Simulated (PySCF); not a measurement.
PySCF input:

```python
from pyscf import gto, scf, dft

mol = gto.M(
    atom='''
    C     0.03298780    0.00617551   -0.64515009
    N    -0.03068425   -0.00588839    0.58046353
    H     0.91618859    0.29402212   -1.22721340
    H    -0.89932567   -0.28985645    1.03486925
    ''',
    basis='def2-tzvpd',
    charge=-1,
    spin=0,
    verbose=4,
)

mf = dft.RKS(mol, xc='m062x').density_fit(auxbasis='def2-universal-jkfit')
mf.grids.level = 4
mf.conv_tol = 1e-9
mf.max_cycle = 100
mf.max_memory = 1500
mf.kernel()
if not mf.converged:
    mf = mf.newton()
    mf.kernel(mf.make_rdm1())
mf.analyze()
```

Problem. Which total energy does the run end on?

Solution. -93.95140 Eh (M06-2X/def2-TZVPD).

This state (charge -1, singlet) is run at the relaxed geometry of the species with charge 0 and multiplicity 2.
